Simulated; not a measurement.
Values are calculated unless marked as measured or tabulated.
Species: Ra28+. Configuration: [Kr] 4d10 4f14. Code: a radial shooting solver on a logarithmic mesh with Libxc functionals. Model: Dirac Kohn-Sham, PBE, spin-unpolarised, spherical densities, point nucleus.

Normalised radial functions P(r) = r R(r) (large component), r in bohr:

```
   r/bohr * 5s1/2 (the largest magnitude, 1.53, reaches the edge; | marks zero)
0.0009576                             | *
 0.001247                             |  *
 0.001611                             |  *
 0.002097                             |   *
 0.002709                             |   *
 0.003528                             |    *
 0.004593                             |    *
 0.005934                             |    *
 0.007726                             |    *
 0.009981                             |   *
    0.013                             | *
  0.01679                             *
  0.02186                          *  |
  0.02846                       *     |
  0.03677                     *       |
  0.04788                      *      |
  0.06185                           * |
  0.08053                             |    *
    0.104                             |          *
   0.1355                             |         *
   0.1764                             *
   0.2278                *            |
   0.2967             *               |
   0.3832                           * |
    0.499                             |                 *
   0.6446                             |                          *
   0.8394                             |                   *
    1.093                             |       *
    1.412                             | *
    1.838                             *
```

5s1/2 (empty): eigenvalue -900.21 eV, 4 radial nodes at r = 0.0166, 0.0679, 0.175, 0.395 bohr, <r> = 0.661 bohr, 90 % of the charge inside 0.921 bohr.

Time and hardware: the run behind this took 0.15 s on one thread (processor not recorded).
